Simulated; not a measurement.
K2+, configuration [Ne] 3s2 3p5.

Calculated with a radial shooting solver on a logarithmic mesh with Libxc functionals: scalar-relativistic Kohn-Sham, PBE, spin-polarised, spherical densities, finite nucleus; open shells are filled with parallel spins first; Fermi nuclear charge, rms radius 3.4349 fm.

Energy parts (hartree):
part                       energy
total                  -600.76505
kinetic                 604.41442
electron-nucleus      -1416.21401
Hartree                 243.77518
exchange-correlation    -32.74064

Orbitals (lengths in bohr, moments of r in powers of bohr; <r^-3> diverges for s and p1/2):
| orbital | occ. | eigenvalue (hartree) | <1/r> | <r^2> | <r^-3> |
|---|---|---|---|---|---|
| 1s up | 1 | -130.3231 | 18.72 | 0.008837 | - |
| 1s down | 1 | -130.3138 | 18.72 | 0.008836 | - |
| 2s up | 1 | -13.84801 | 3.801 | 0.1780 | - |
| 2s down | 1 | -13.84004 | 3.801 | 0.1779 | - |
| 2p up | 3 | -11.15924 | 3.703 | 0.1521 | 155.1 |
| 2p down | 3 | -11.14760 | 3.703 | 0.1521 | 155.1 |
| 3s up | 1 | -2.09187 | 1.130 | 1.746 | - |
| 3s down | 1 | -2.04433 | 1.127 | 1.759 | - |
| 3p up | 3 | -1.46182 | 1.008 | 2.136 | 16.11 |
| 3p down | 2 | -1.41705 | 1.003 | 2.168 | 15.96 |

The highest occupied level is 3p down at -38.560 eV. Summed over all electrons, <r^2> = 15.53 bohr^2, which gives a Langevin (diamagnetic) susceptibility term of -12.3 x 10^-6 cm^3/mol. Spin moment in Bohr magnetons: 1. The spin density at the nucleus is -0.0372 e/bohr^3 (1s -0.2141, 2s 0.0879, 3s 0.0890). For comparison, the ionisation energy in NIST's Atomic Spectra Database is 45.803 eV (semi-empirical). In exact Kohn-Sham theory the highest level is minus the ionisation energy, but local and semilocal functionals leave it too shallow, through self-interaction and a potential that decays too fast; potentials with the right tail come closer.

Run time: the calculation behind this took 0.12 s of wall time on one thread (processor not recorded).
